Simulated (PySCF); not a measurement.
Level of theory: TPSSh-D3(BJ)/def2-TZVP // PBE0-D3(BJ)/def2-SVP in PySCF. Gas-phase values, no solvent. One relaxed conformer stands for a flexible species; it need not be the lowest. Excitations are Tamm–Dancoff values on a coarser integration grid. The basis has no diffuse functions, so Rydberg states are missing or too high.

Reference species (SMILES): `[Cl][Sn]([Cl])([Cl])[O]C` (neutral, multiplicity 1).

HOMO: -7.87 eV
brightest of the four lowest singlets (TDA): 4.87 eV

Changed species: `C[O][Sn]([O]C)([Cl])[O]C` (3 of 4 Cl replaced by OCH3; the reference has 1 of 4 Cl replaced by OCH3).

Q: Predict the effect on the HOMO and brightest of the four lowest singlets (TDA).

A: the HOMO rises by 0.48 eV, to -7.39 eV; the brightest of the four lowest singlets (TDA) rises by 0.41 eV, to 5.28 eV.
